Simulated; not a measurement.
Coupled-cluster diagnostics for the cluster NbC8⁺.

Geometry of the singlet (PBE-D4/def2-SVP):

```xyz
9

Nb    0.881   -1.668    2.814
C    -0.256   -3.014    2.146
C    -0.307    2.589   -2.680
C     0.178    1.081   -0.630
C     0.415    0.329    0.384
C    -0.065    1.836   -1.657
C    -0.976   -4.097    1.908
C     0.678   -0.419    1.436
C    -0.547    3.363   -3.722
```

In the def2 sets Nb takes a core potential; there is no spin–orbit coupling. Correlated methods freeze 8 core orbitals; core or outer-core shells of Nb are correlated, in sets that lack core-valence functions. No other spin state of charge 1 was run. Another isomer (singlet) lies 2.89 eV lower at PBE0-D4/def2-TZVP; other spin states weren't run for this one.

(1) Estimate the CCSD(T) correlation energy, the shares of MP2 and (T), T1 and the reference's ⟨S²⟩ for: charge 1, singlet, own geometry in def2-SVP; and the rough time on 4 threads of Intel Xeon on a shared host.

## Answers

(1) 
```json
{"state": "charge 1, singlet, own geometry", "basis": "def2-SVP", "correlation (eV)": "-37.375", "MP2 share (%)": "93.5", "(T) share (%)": "7.7", "T1": "0.045", "⟨S²⟩ (pure)": "0.00 (0.00)", "wall time": "57 s", "remarks": "restricted SCF unstable"}
```
Customary marks for T1 are 0.02 (closed shells), 0.045 (open shells) and about 0.05 (3d metals). T1 exceeds 0.02 in 1 of 1 rows and 0.045 in 0; the higher it lies, the less the single-reference result can be trusted.
